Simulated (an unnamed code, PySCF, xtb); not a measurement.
Reaction 2 R1 → P1, each structure at its B3LYP-D3(BJ)/def2-SVP stationary point, reached from a drawn start (curvature not checked).
R1: C8H10 (SMILES CCc1ccccc1), charge 0, multiplicity 1.
P1, C16H20 (SMILES CCc1ccccc1.CCc1ccccc1) (charge 0, multiplicity 1, Z-matrix in Å and degrees):
```
C
H 1 1.0899
C 1 1.3964 2 119.71
H 3 1.0930 1 119.47 2 -0.01
C 3 1.3978 4 120.31 1 -179.90
H 5 1.0928 3 120.32 4 0.04
C 5 1.3980 6 120.20 3 -179.81
H 7 1.0931 5 120.06 6 0.07
C 7 1.3973 8 119.83 5 -179.83
H 9 1.0941 7 119.71 8 -0.06
C 1 1.4026 2 119.42 3 179.89
C 11 1.5112 1 120.50 2 2.76
H 12 1.1020 11 109.31 1 -32.80
H 12 1.1029 13 106.72 11 118.45
C 12 1.5343 13 109.23 14 118.20
H 15 1.1009 12 110.58 13 61.62
H 15 1.1016 16 107.56 12 -121.29
H 15 1.1020 16 108.24 17 -116.51
C 2 2.7489 1 154.09 3 -27.18
H 19 1.0927 2 116.19 1 -32.63
C 19 1.3974 20 119.81 2 88.55
H 21 1.0936 19 119.71 20 0.07
C 19 1.3977 20 120.07 21 -179.45
H 23 1.0925 19 120.26 20 -0.12
C 23 1.3978 24 120.24 19 -179.53
H 25 1.0926 23 120.05 24 0.20
C 25 1.3968 26 119.82 23 -179.51
H 27 1.0936 25 119.70 26 -0.30
C 21 1.4031 22 119.30 19 179.58
C 29 1.5107 21 120.92 22 2.73
H 30 1.1018 29 109.34 21 -147.82
H 30 1.1026 31 106.44 29 -118.08
C 30 1.5347 31 109.48 32 -118.16
H 33 1.1015 30 110.94 31 178.43
H 33 1.1016 34 107.44 30 -121.38
H 33 1.1017 34 108.12 35 -116.40
```

P less R. No zero-point or thermal terms. One arrangement of each flexible species, with no search for the lowest. No counterpoise correction.

Frozen-core correlation throughout.

The values were computed with the unnamed code (Gaussian basis) for Hartree–Fock, density functionals and correlated methods; PySCF for the D3/D4 terms; xtb for the GFN methods. All values are computed, each at the level named.

| level | reaction energy (kcal/mol) |
|---|---|
| GFN1-xTB | -3.42 |
| HF/cc-pVDZ | 1.84 |
| PBE-D3(BJ)/def2-TZVPP | -4.71 |
| r2SCAN-D3(BJ)/def2-TZVPP | -4.61 |
| B3LYP-D4/def2-TZVPP | -4.65 |
| PBE0/def2-TZVPP | -0.31 |
| wB97X-V/def2-TZVPP | -4.78 |
| MP2/cc-pVDZ | ? |
| SCS-MP2/cc-pVDZ | ? |

Complete the blanks.


- MP2/cc-pVDZ, reaction energy (kcal/mol): -6.00
- SCS-MP2/cc-pVDZ, reaction energy (kcal/mol): -4.36

The unnamed code is a program for electronic structure.
